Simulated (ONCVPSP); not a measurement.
## plutonium (Pu): excitation energies, all-electron against ONCV

Pu (Z = 94), optimised norm-conserving Vanderbilt (ONCV), made with ONCVPSP 4.0.1 (LDA (Perdew-Zunger), scalar-relativistic). Core [Xe] 4f14 5d10 6s2, reference 5f6 6p6 7s2. Waves: 7s: rc 3.45 bohr, ncon 3, nbas 6, qcut 1.7 1/bohr, 2 projectors, debl 2.7 Ha; 6p: rc 1.95 bohr, ncon 3, nbas 6, qcut 3.6 1/bohr, 1 projector; d scattering state at 0.38 Ha: rc 3.55 bohr, ncon 3, nbas 6, qcut 3.1 1/bohr, 3 projectors, debl 3.3 Ha; 5f: rc 1.25 bohr, ncon 4, nbas 8, qcut 8.5 1/bohr, 2 projectors, debl 3.7 Ha. Local part: polynomial inside 1.00 bohr (lpopt 5, dvloc0 1 Ha). Core correction: Teter function, fcfact 4.5, rcfact 1.65.

In the d channel the program set the typed energies aside and used -0.055, 3.245, 6.545 Ha.

Energies are relative to the spin-unpolarised reference configuration 5f6 6p6 7s2; without spin polarisation the order of configurations can differ from experiment. Not all tests gave a result: 1 of 4 tests not solved or not reliable.

```json
{"valence configuration": "5f6 6p6 7s1", "charge": "+1", "ΔE all-electron (eV)": "6.577", "error AE − PS (meV)": "-9.6"}
{"valence configuration": "5f6 6p6 7s0", "charge": "+2", "ΔE all-electron (eV)": "18.560", "error AE − PS (meV)": "-50"}
{"valence configuration": "5f6 6p5 7s2", "charge": "+1", "ΔE all-electron (eV)": "27.078", "error AE − PS (meV)": "-73"}
```

Levels in the configuration 5f6 6p5 7s2:

```csv
level,all-electron (eV),pseudo (eV)
5f,-11.832,-11.927
6p,-31.980,-32.045
7s,-10.469,-10.453
```

Note: ghosts flagged at negative energy: s at -381.4 eV, s at -26.6 eV, p at -171.9 eV, d at -199.0 eV, f at -120.4 eV; GHOST(+) flagged for s at 90.0 eV. A true bound ghost makes a file unfit for plane-wave use.

Cost: the ONCVPSP run behind this needed 5.2 s on one thread (processor not recorded).
